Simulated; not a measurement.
PBE against B3LYP (VWN5) for C4H11Ge (SMILES CC(C)[CH][GeH3]), multiplicity 2. Each level is taken at its own relaxed geometries (where no basis is named, def2-TZVP; DFT functionals carry a dispersion term only where D3 is named).

The structure compared is the lowest at B3LYP (VWN5) among those that both levels reach and that pass the checks made (modes over 15 cm⁻¹, clear bonding, no singlet with degenerate open orbitals and, where defined, T1 under 0.022 for singlets or 0.03 for open shells and <S²> within 0.1 of the pure value). Its geometry at B3LYP (VWN5):

```xyz
16

C     -0.7081    -1.1695    -1.2662
C     -0.4272    -0.3920     0.0336
C     -1.7364     0.1746     0.6161
C      0.5721     0.7003    -0.1998
Ge     2.2872     0.8438     0.6796
H     -1.4249    -1.9752    -1.0868
H     -1.1282    -0.5075    -2.0282
H      0.2052    -1.6098    -1.6700
H     -0.0225    -1.1032     0.7630
H     -1.5583     0.6957     1.5583
H     -2.4553    -0.6280     0.8007
H     -2.1929     0.8835    -0.0798
H      0.2870     1.4646    -0.9195
H      3.0426     2.0868     0.1754
H      3.1472    -0.4128     0.4115
H      2.1123     0.9487     2.2124
```
Charge 0, spin multiplicity 2.

```json
[
 {"quantity": "CC(C)[CH][GeH3] (C1) above CC(C)[CH][GeH3] (Cs) [another conformation, C–C–C–Ge torsions 24/151° against 117/120°] (kcal/mol)", "PBE": "0.3", "B3LYP (VWN5)": "0.6", "PBE − B3LYP (VWN5)": "-0.3"},
 {"quantity": "mean C–C bond (Å)", "PBE": "1.527", "B3LYP (VWN5)": "1.527", "PBE − B3LYP (VWN5)": "+0.001"},
 {"quantity": "mean C–Ge bond (Å)", "PBE": "1.932", "B3LYP (VWN5)": "1.933", "PBE − B3LYP (VWN5)": "-0.001"},
 {"quantity": "mean C–H bond (Å)", "PBE": "1.100", "B3LYP (VWN5)": "1.092", "PBE − B3LYP (VWN5)": "+0.008"},
 {"quantity": "mean Ge–H bond (Å)", "PBE": "1.552", "B3LYP (VWN5)": "1.544", "PBE − B3LYP (VWN5)": "+0.008"},
 {"quantity": "highest mode (cm⁻¹)", "PBE": "3060", "B3LYP (VWN5)": "3121", "PBE − B3LYP (VWN5)": "-60"},
 {"quantity": "harmonic zero-point energy (kcal/mol)", "PBE": "79.75", "B3LYP (VWN5)": "81.92", "PBE − B3LYP (VWN5)": "-2.17"}
]
```

Energy differences are electronic, without zero-point terms. The ab initio and DFT runs are unrestricted. Only some starts were tried; other isomers or loose complexes may lie lower. Modes are matched by rank, not by symmetry. 

B3LYP (VWN5) is itself an approximate functional, so these are differences between two approximations. Differences are taken before rounding.
Like structures have the same bonds, angles within 12° and torsions within 30°; open shells and d-metal species must also agree within 0.045 Å and 12 % in the top mode, and such a diatomic may not be both longer by over 0.015 Å and stiffer by over 3 % at one level, to screen out the grossest mismatches of electronic state.
Bonds are judged by distance (1.2 times the sum of covalent radii, 1.32 for bridging hydrogen, 1.5 where pieces are held stiffly; atoms across a flat four-ring of two O, N, S or halogen bridges, and doubly bridged s-block atoms, are not joined).
